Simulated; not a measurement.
Reactions of CH$_{3}$FGe, SMILES `[CH3][Ge][F]`.

Gas-phase electronic energies from the program, PBE0-D4/def2-TZVP geometries. CCSD(T)/CBS is the MP2 limit (def2-TZVPP, def2-QZVPP) plus CCSD(T) − MP2 in def2-TZVPP, frozen cores. This one scheme is used for every species. DFT in def2-TZVPP. Elements past krypton have def2 core potentials. For Br, Ge, Li, Sn outer-core shells are correlated without core-valence functions, which leaves a few kJ/mol of doubt a bond. Scalar relativity is left out up to krypton. One conformer a species, not always the lowest.

| reaction | MP2/CBS(def2) (kJ/mol) | PBE0-D4 (kJ/mol) | CCSD(T)/CBS(def2) (kJ/mol) |
| --- | --- | --- | --- |
| `[CH3][Ge][F]` + `CC(C)[O][Ge][OH]` → `CC(C)[O][Ge][F]` + `[CH3][Ge][OH]` | -7 | -8 | -7 |
| `[CH3][Ge][F]` + `CNC` → `C[N](C)[Ge][F]` + CH₄ | -125 | -113 | -117 |
| `[CH3][Ge][F]` + `CC(C)(C)[O][Ge][Cl]` → `CC(C)(C)[O][Ge][F]` + `[CH3][Ge][Cl]` | -11 | -11 | -12 |
| `[CH3][Ge][F]` + `[SiH3][N]([SiH3])[Zn][N]([SiH3])[SiH3]` → `[F][Ge][N]([SiH3])[SiH3]` + `[CH3][Zn][N]([SiH3])[SiH3]` | -64 | -61 | -59 |
| `[CH3][Ge][F]` + `BOCN` → `[CH3][Ge][NH2]` + `BOCF` | 54 | 53 | 53 |
| `[CH3][Ge][F]` + `SS` → `CSS` + `[F][GeH]` | 50 | 43 | 49 |
| `[CH3][Ge][F]` + `CC` → `C[CH2][Ge][F]` + CH₄ | 1 | 3 | 2 |
| `[CH3][Ge][F]` + `[Li][OH]` → `[Li][O]C` + `[F][GeH]` | 121 | 98 | 110 |
| `[CH3][Ge][F]` + `CC[S][SnH3]` → `C[CH2][Ge][F]` + `C[S][SnH3]` | 18 | 16 | 17 |
| `[CH3][Ge][F]` + `BrC1B[SiH2]1` → `[F][Ge][Br]` + `CC1B[SiH2]1` | -163 | -169 | -161 |

Largest T1 diagnostic: 0.015, for `C[N](C)[Ge][F]`.

Wall-clock times of runs on species here (3 to 19 atoms): PBE0-D4/def2-TZVPP single point (28 runs), 0.25 to 8 s each on 2 to 8 threads, plus one NVIDIA H100 GPU for 6 of the runs; PBE0-D4/def2-TZVP vibrational analysis (24 runs), 1.7 s to 5.2 min each on 2 to 8 threads, plus one NVIDIA H100 GPU for 3 of the runs. They ran on various AMD EPYC, Arm Neoverse and Intel Xeon processors (where recorded). Some hosts and some GPUs were shared, and the program was a development build.
